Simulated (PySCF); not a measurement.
Match the calculated data to a structure.

- Dipole: 2.77 D [B3LYP/def2-SVPD]
- Polarisability: 83.4 au [B3LYP/def2-SVPD]
- 13C NMR: chemical shifts (computed TMS as zero) by class: 212.0 (1 C), 22.4 (2 C), 14.5 (4 C) ppm [GIAO B97-2/pcSseg-1]
- Valence photoelectron: vertical ionisation energy: 9.22 eV [ΔSCF B3LYP/def2-SVPD]
- Rotational structure: rotational constants A, B, C: 5.637, 1.188, 1.156 GHz [PBE0-D3(BJ)/def2-SVP]
- UV, first state: lowest singlet excitation: 4.55 eV (273 nm, f = 0.000) [TDDFT B3LYP/def2-SVPD]
- UV, strongest line: among the 10 lowest singlet transitions: S4 at 6.76 eV (183 nm, f = 0.343) [TDDFT B3LYP/def2-SVPD]
- NMR, other nuclei: isotropic shieldings of nuclei other than C and H, by class: -192 (1 O) ppm [GIAO B97-2/pcSseg-1]
- 1H NMR: chemical shifts (computed TMS as zero) by class: 1.77 (2 H), 1.09 (4 H), 0.82 (4 H) ppm [GIAO B97-2/pcSseg-1]

Gas-phase values; electronic properties from PySCF, density fitting. Levels stand in brackets. One conformer (not necessarily the lowest) at the PBE0-D3(BJ)/def2-SVP geometry, without solvent, vibrations or thermal averaging. NMR values are class means; diastereotopic atoms form classes of their own.

Question: Which candidate is it?
A. `C[C@@H]1CC=CC(=O)C1`
B. `O=C(C1CC1)C1CC1`
C. `COC1=CCCC=C1`

Answer: B. It is `O=C(C1CC1)C1CC1`. Numbering: `[O:1]=[C:2]([CH:3]1[CH2:4][CH2:5]1)[CH:6]1[CH2:7][CH2:8]1`. Its formula, C7H10O, gives 3 degrees of unsaturation: 2 rings and 1 π bond in the structure found. 7 carbons fall into 3 classes; from least to most shielded: ketone carbonyl carbon [C2] (212.0 ppm), sp3 carbon next to a carbonyl [C3/C6] (22.4 ppm, 2 C), three-membered-ring carbon [C4/C5/C7/C8] (14.5 ppm, 4 C). Hydrogen classes from least to most shielded: 2 H on 2 like atoms (sp3 carbon next to a carbonyl), C3/C6 (1.77 ppm), 4 H on 4 three-membered-ring carbons, C4/C5/C7/C8 (1.09 ppm), 4 H on 4 three-membered-ring carbons, C4/C5/C7/C8 (0.82 ppm). The other shieldings belong to: -192 ppm, ketone oxygen [O1]. S1 is mainly HOMO→LUMO (weight 0.98); the largest Löwdin shares of the orbital it empties are 0.58 on the ketone oxygen, 0.12 on the ketone carbonyl carbon and 0.09 on each of 2 atoms of one kind (sp3 carbon next to a carbonyl), of the orbital it fills 0.35 on the ketone carbonyl carbon, 0.25 on the ketone oxygen and 0.06 on each of 2 atoms of one kind (sp3 carbon next to a carbonyl). By its constants the optimised geometry is an asymmetric top.

The others, at the same levels:
- `COC1=CCCC=C1` fails: its computed static isotropic polarisability is 87.9 au (against 83.4 au), rotational constant A is 4.522 GHz (against 5.637 GHz) and dipole moment is 0.97 D (against 2.77 D).
- `C[C@@H]1CC=CC(=O)C1` fails: its computed lowest singlet excitation is 3.62 eV (343 nm, f = 0.000) (against 4.55 eV), static isotropic polarisability is 85.4 au (against 83.4 au) and rotational constant A is 3.381 GHz (against 5.637 GHz).

Each candidate is one conformer, not necessarily the lowest. Dipoles, sizes and rotational constants follow the conformer. The torsions of the flexible species, by atom-mapped SMILES:
- `[O:1]=[C:2]([CH:3]1[CH2:4][CH2:5]1)[CH:6]1[CH2:7][CH2:8]1`: O1–C2–C3–C4 31°, O1–C2–C6–C7 -35°
- `[CH3:1][O:2][C:3]1=[CH:4][CH2:5][CH2:6][CH:7]=[CH:8]1`: C1–O2–C3–C4 -1°

The conformers of `C[C@@H]1CC=CC(=O)C1` aren't listed.

Wall-clock times with 18 atoms in the input: B97-2/pcSseg-1 NMR shielding, 22 s; TDDFT B3LYP/def2-SVPD (3 runs), 54 s to 3.2 min each; PBE0-D3(BJ)/def2-SVP geometry optimisation (3 runs), 60 to 71 s each. They ran on one thread of Arm Neoverse V1 or Arm Neoverse V2 (where recorded). This isn't a like-for-like benchmark. Some hosts were shared, so the times are rough.
